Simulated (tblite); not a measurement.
Species: C2H4SSi.
Structure used (GFN2-xTB), in Å, numbered top down from 1:
```xyz
8
C2H4SSi angstrom
C      2.143    0.415   -0.121
C      1.041   -0.063   -0.046
Si    -0.672   -0.745    0.052
S     -2.049    0.791   -0.585
H      3.112    0.821   -0.184
H     -0.984   -1.077    1.438
H     -0.879   -1.820   -0.904
H     -1.703    1.688    0.325
```

Computed with GFN2-xTB (tblite): harmonic, unscaled wavenumbers at the GFN2-xTB geometry, gas phase. This tight-binding method is rough: wavenumbers can miss measured ones by several per cent, in bad cases by 10 to 20. Modes of hydrogen on silicon and sulfur can be 10 to 20 % off. One conformer, not necessarily the lowest.

Harmonic wavenumbers (cm⁻¹): 91.6, 125.2, 208.8, 280.7, 461.8, 492.5, 561.8, 659.1, 678.6, 686.5, 690.4, 744.4, 749.6, 2204.8, 2289.9, 2349.1, 2470.6, 3354.3.

A = 10169, B = 2355, C = 1975 MHz; mass 87.980 u (most abundant isotopes); point group C1, symmetry number 1.

Question: Zero-point energy?

Answer: Half the sum of the wavenumbers: 9550 cm⁻¹ = 114.24 kJ/mol.

Question: Give the ideal-gas entropy at 298.15 K and 1 bar in the rigid-rotor, harmonic-oscillator model (classical rotation).

Answer: Translation 164.69, rotation 110.13, vibration 58.70: S = 333.5 J/(mol K).

Question: And Cp and H(298.15 K) − H(0)?

Answer: Cp = 100.69 J/(mol K), of which vibrations give 67.43 (their classical limit is 18 R = 149.7); H(298.15 K) − H(0) = 19.82 kJ/mol without the zero-point energy, 9.91 from vibrations.

Question: Which modes carry the vibrational entropy at 298.15 K?

Answer: 91.6 cm⁻¹: 15.17; 125.2 cm⁻¹: 12.63; 208.8 cm⁻¹: 8.59; 280.7 cm⁻¹: 6.40; 461.8 cm⁻¹: 3.18; 492.5 cm⁻¹: 2.83 J/(mol K); the other 12 give 9.89 together.

Question: What must be added to the electronic energy to get the Gibbs energy at 298.15 K and 1 bar?

Answer: ZPE + [H(298.15 K) − H(0)] − T·S = 114.24 + 19.82 − 99.44 = 34.62 kJ/mol.

Question: Blend soft modes into free rotors: weight 1/[1 + (100 cm⁻¹/ν̃)⁴] for the oscillator and the rest for a rotor with moment μB/(μ + B), μ = h/(8π²ν), B = 10⁻⁴⁴ kg m². What vibrational entropy results?

Answer: 56.60 J/(mol K) in place of 58.70, which changes −T·S at 298.15 K by +0.62 kJ/mol.

Hindered rotation and anharmonicity are outside this model. Other conformers, if any are populated, would add a mixing term that is left out. The structure is chiral; the term R ln 2 for an equal mix with its mirror image is left out.

Run time: the GFN2-xTB harmonic vibrations run behind this (8 atoms in its input) took 0.12 s on one thread of Intel Xeon Platinum 8488C. The host was shared with other jobs.
